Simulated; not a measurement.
Reaction (formal exchange of groups at a Ga–C bond): `S[CH2][GaH2]` + `F[SiH3]` → `F[SiH2][GaH2]` + CH₃SH

Computed with an electronic-structure code on PBE0-D4/def2-TZVP structures; ΔE is electronic, products minus reactants. CCSD(T)/CBS is the MP2 limit (def2-TZVPP, def2-QZVPP) plus CCSD(T) − MP2 in def2-TZVPP, frozen cores. This one scheme is used for every species. DFT in def2-TZVPP. For Ga outer-core shells are correlated without core-valence functions, which leaves a few kJ/mol of doubt a bond. Scalar relativity is left out up to krypton. Each species was taken in one conformer, which may not be the lowest. Close contacts that the SMILES don't draw, and that count in the energies: Ga···S 2.62 Å in `S[CH2][GaH2]`.

`S[CH2][GaH2]`:

Cartesian coordinates in Å:
```
S -0.826 -1.311 0.428
C 0.032 0.241 0.923
Ga 0.716 0.317 -0.927
H -1.862 -0.738 -0.206
H 0.753 -0.053 1.683
H -0.676 0.956 1.332
H -0.220 0.962 -2.005
H 2.084 -0.374 -1.227
```

`F[SiH3]`:

```xyz
5

F    -0.948   -1.238   -0.046
Si    0.025    0.032    0.001
H     0.577    0.145    1.371
H    -0.766    1.237   -0.343
H     1.112   -0.177   -0.984
```

`F[SiH2][GaH2]`:

Z-matrix (Å, degrees):
```
Si
Ga 1 2.418
F 1 1.610 2 111.9
H 1 1.490 2 111.5 3 -120.0
H 1 1.490 2 111.5 3 120.0
H 2 1.573 1 118.5 3 180.0
H 2 1.569 1 122.6 3 -0.0
```

CH₃SH:

Cartesian coordinates in Å:
```
C 0.136 -0.272 -0.386
S 0.332 1.025 0.856
H 0.059 -1.256 0.073
H 1.037 -0.244 -0.999
H -0.725 -0.085 -1.027
H -0.838 0.831 1.484
```

| level | ΔE (eV) |
| --- | --- |
| r2SCAN | -0.03 |
| HF/CBS(def2) | -0.21 |

What does CCSD(T)/CBS give? (Best estimate.)

Computed: +0.02 eV. The listed levels differ from it by -0.05, -0.23 eV.

Largest T1 diagnostic among the species: 0.013.

In def2-TZVPP, CCSD(T) changes the Hartree–Fock value by +0.21 eV (the triples alone add +0.05 eV) and MP2 changes it by +0.31 eV. The D4 term adds +0.05 eV with B3LYP and +0.02 eV with PBE0; it sums over pairs of atoms, weighted by their polarisabilities, and B3LYP, whose exchange is more repulsive, gets the larger term.

B3LYP here is the variant with VWN-RPA as its local correlation; programs differ in this.

CCSD(T)/CBS has its own doubt, a few kJ/mol and more with outer-core shells, so smaller differences from it don't rank the levels.

Wall times of runs on species here (5 to 8 atoms): PBE0-D4/def2-TZVPP single point (4 runs), 0.35 to 3.3 s each on 2 to 4 threads; CCSD(T)/def2-TZVPP single point (4 runs), 1.4 to 63 s each on 2 to 4 threads; PBE0-D4/def2-TZVP relaxation (4 runs), 2.7 to 31 s each on 2 to 4 threads; CCSD(T)/def2-QZVPP single point (2 runs), 13 to 14 s each on 2 to 4 threads; MP2/def2-QZVPP single point (2 runs), 9 to 20 s each on 2 threads; PBE0-D4/def2-TZVP vibrational analysis (4 runs), 7.5 to 93 s each on 2 to 4 threads. They ran on Arm Neoverse V2 or Intel Xeon 6975P-C (where recorded). Some hosts were shared with other jobs. The program was a development build.
